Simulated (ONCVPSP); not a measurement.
# BLYP ONCV dataset for lutetium (Lu), scalar-relativistic all-electron reference.

- Element: lutetium (Lu)
- Generator: ONCVPSP 4.0.1
- Type: optimised norm-conserving Vanderbilt (ONCV)
- Functional: BLYP
- Relativity: scalar-relativistic
- Frozen core: [Kr] 4d10
- Valence charge: 25
- Reference configuration: 4f14 5s2 5p6 5d1 6s2
- Partial waves: 5s+6s: rc 1.55 bohr, ncon 4, nbas 7, qcut 10.3 1/bohr, 2 projectors; 5p: rc 1.55 bohr, ncon 4, nbas 7, qcut 6.1 1/bohr, 2 projectors, debl 1.5 Ha; 5d: rc 3.45 bohr, ncon 4, nbas 9, qcut 3.6 1/bohr, 1 projector; 4f: rc 1.10 bohr, ncon 4, nbas 8, qcut 16.3 1/bohr, 1 projector
- Local potential: polynomial inside 1.00 bohr (lpopt 2, dvloc0 3 Ha)
- Core correction: Teter function, fcfact 4.5, rcfact 1.3

All-electron outer shells of the reference configuration (BLYP, scalar-relativistic, ld1.x):

| shell | level (eV) | outermost node (bohr) | outermost maximum (bohr) |
| --- | --- | --- | --- |
| 4d | -191.60 | 0.23 | 0.48 |
| 5s | -60.83 | 0.57 | 1.04 |
| 5p | -31.44 | 0.61 | 1.19 |
| 4f | -9.37 | – | 0.47 |
| 6s | -4.53 | 1.41 | 3.04 |
| 5d | -1.62 | 0.68 | 1.87 |

Problem. Does the generator finish with these settings?

Solution. No. ONCVPSP 4.0.1 stopped with "ERROR pspot: first pseudo wave function has node, program will stop": the optimised pseudo-wave of the first projector has a node, so the radial equation cannot be inverted for a potential. It happened in the s channel.

The ONCVPSP run behind this lasted 0.26 s of wall time on one thread (processor not recorded).
